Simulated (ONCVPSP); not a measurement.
## Cutoff test, protactinium, ONCV

ONCVPSP 4.0.1 input, shortened (lines: element, Z, core and valence counts, functional; n l f; lmax; l rc ep ncon nbas qcut; lloc lpopt rc5 dvloc0; l nproj debl; icmod fcfact rcfact), LDA (Perdew-Wang 92), scalar-relativistic:

```
  Pa 91.00   13    5  -001012      upf
    1    0    2.00
    2    0    2.00
    2    1    6.00
    3    0    2.00
    3    1    6.00
    3    2   10.00
    4    0    2.00
    4    1    6.00
    4    2   10.00
    4    3   14.00
    5    0    2.00
    5    1    6.00
    5    2   10.00
    5    3    2.00
    6    0    2.00
    6    1    6.00
    6    2    1.00
    7    0    2.00
    3
    0    2.05    0.00    4    7    4.80
    1    1.80    0.00    4    9    4.20
    2    3.95    0.00    3    7    3.20
    3    1.40    0.00    4    8    8.90
    4    5    0.95    0.00
    0    2    2.90
    1    1    1.30
    2    2    3.60
    3    2    0.70
    0    0.00    0.00
```

Q: For each optimised wave give the share of its norm inside rc, the residual kinetic energy above qcut (Ha) and the cutoffs (Ha) for errors of 10, 1, 0.1 and 0.01 mHa per electron.

A:

| wave | norm inside rc | residual KE | 10 mHa | 1 mHa | 0.1 mHa | 0.01 mHa |
| --- | --- | --- | --- | --- | --- | --- |
| 6s | 0.873 | 4.2e-04 | 8.3 | 10.7 | 24.8 | 31.6 |
| 7s | 0.051 | 1.9e-04 | 6.7 | 9.7 | 12.4 | 29.5 |
| 6p | 0.495 | 6.4e-03 | 8.0 | 34.5 | 80.7 | 94.1 |
| 6d | 0.732 | 6.3e-06 | 2.7 | 3.6 | 4.3 | 5.5 |
| d projector 2 | 0.200 | 8.8e-03 | 5.7 | 15.5 | 28.5 | 65.0 |
| 5f | 0.490 | 1.4e-03 | 33.2 | 42.3 | 126.4 | 148.4 |
| f projector 2 | 0.090 | 4.2e-04 | 29.5 | 37.2 | 53.5 | 122.0 |

The occupied waves need 42 Ha and 126 Ha for 1 and 0.1 mHa. Note: ghosts flagged at negative energy: s at -486.2 eV, p at -261.8 eV, d at -97.5 eV; GHOST(+) flagged for d at 90.4 eV, s at 116.5 eV. A true bound ghost makes a file unfit for plane-wave use. 1 of 4 tests not solved or not reliable.

Time and hardware: the ONCVPSP run behind this took 4.4 s (wall time) on one thread (processor not recorded).
